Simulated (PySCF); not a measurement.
Isomers of C4H8OSi. Theory: PBE0-D3(BJ)/def2-SVP geometry optimisation, gas phase in PySCF. One conformer each; no zero-point energy, no entropy. No frequencies were run at this level. Point groups hold within 0.08 Å.

Question: Rank from lowest to highest electronic energy at this level (kcal/mol).
A. `[CH3:1][O:2][C@H:3]1[CH:4]=[C:5]1[SiH3:6]` with C1–O2–C3–C4 -148°
B. `[CH:1]#[C:2][CH2:3][SiH2:4][O:5][CH3:6]` with C2–C3–Si4–O5 179°, C3–Si4–O5–C6 -179°
C. `[CH3:1][C:2](=[O:3])[SiH:4]1[CH2:5][CH2:6]1` with C1–C2–Si4–C5 -27°
D. `[CH2:1]=[CH:2][C:3](=[CH2:4])[O:5][SiH3:6]` with C1–C2–C3–C4 180°, C2–C3–O5–Si6 179°
E. `O=C1[C@H](CC1)[SiH3]`
F. `[CH3:1][C@@H:2]1[CH:3]=[C:4]1[O:5][SiH3:6]` with C3–C4–O5–Si6 -173°
G. `[SiH3:1][O:2][C:3]1=[CH:4][CH2:5][CH2:6]1` with Si1–O2–C3–C4 1°

Answer: D (0.0), E (2.8), G (3.3), C (14.2), B (17.4), F (30.8), A (53.0).

As drawn, the lowest has an Si–O bond, which the highest lacks; the highest has a three-membered ring and an Si–C bond, which the lowest lacks. Neighbours under 2.5 kcal/mol apart (O=C1CC[C@@H]1[SiH3] and [SiH3]OC1=CCC1) can change places with a better method, another conformer or zero-point energy.

| SMILES | E (Eh) | E rel (kcal/mol) | dipole (D) | point group | A, B, C (MHz) |
| --- | --- | --- | --- | --- | --- |
| C=CC(=C)O[SiH3] | -521.28718 | 0.0 | 0.48 | Cs | 5426, 1835, 1394 |
| O=C1CC[C@@H]1[SiH3] | -521.28279 | 2.8 | 2.70 | C1 | 4254, 2331, 1710 |
| [SiH3]OC1=CCC1 | -521.28193 | 3.3 | 0.60 | Cs | 9114, 1594, 1404 |
| CC(=O)[SiH]1CC1 | -521.26451 | 14.2 | 2.59 | near Cs | 5424, 1896, 1601 |
| C#CC[SiH2]OC | -521.25949 | 17.4 | 1.20 | near Cs | 13950, 1145, 1086 |
| C[C@@H]1C=C1O[SiH3] | -521.23805 | 30.8 | 1.14 | C1 | 5313, 1845, 1465 |
| CO[C@H]1C=C1[SiH3] | -521.20269 | 53.0 | 0.84 | C1 | 4895, 1761, 1378 |

Time and hardware: 7 timed runs behind this (PBE0-D3(BJ)/def2-SVP geometry optimisation; inputs of 14 atoms) took 38 to 84 s of wall time each (median 68 s), on one thread of various Arm Neoverse processors. The hosts were shared, so the times are rough.
